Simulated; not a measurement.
Values are calculated unless marked as measured or tabulated.
Md, 101 electrons, occupied as [Rn] 5f13 7s2 (the NIST ground configuration). Code: a radial shooting solver on a logarithmic mesh with Libxc functionals. Model: scalar-relativistic Kohn-Sham, TASK exchange with Perdew-Wang LDA correlation, spin-polarised, spherical densities, finite nucleus; open shells are filled with parallel spins first (spin-orbit coupling, left out, can overturn this in heavy ions); meta-GGA in the generalised Kohn-Sham scheme; Fermi nuclear charge, rms radius 5.89 fm (estimated from 0.836 A^(1/3) + 0.57 fm).

Unscreened Slater integrals over Kohn-Sham orbitals (hartree). They are taken over the spin-up orbitals.

\begin{tabular}{lr}
integral & value \\ \hline
F0(7s,7s) & 0.22973 \\
F0(7s,5f) & 0.29660 \\
G3(7s,5f) & 0.012438 \\
F0(7s,6p) & 0.28852 \\
G1(7s,6p) & 0.024480 \\
F0(5f,5f) & 0.85668 \\
F2(5f,5f) & 0.41976 \\
F4(5f,5f) & 0.27300 \\
F6(5f,5f) & 0.20017 \\
F0(5f,6p) & 0.65615 \\
F2(5f,6p) & 0.27881 \\
G2(5f,6p) & 0.17623 \\
G4(5f,6p) & 0.13007 \\
F0(6p,6p) & 0.57329 \\
F2(6p,6p) & 0.31068 \\
\end{tabular}

Derived for the open shells (J is the average intra-shell exchange parameter used in DFT+U). 5f: F4/F2 = 0.650, F6/F2 = 0.477, J = (286 F2 + 195 F4 + 250 F6)/6435 = 0.03471 hartree.

The run behind this took 0.49 s of wall time on one thread (processor not recorded).
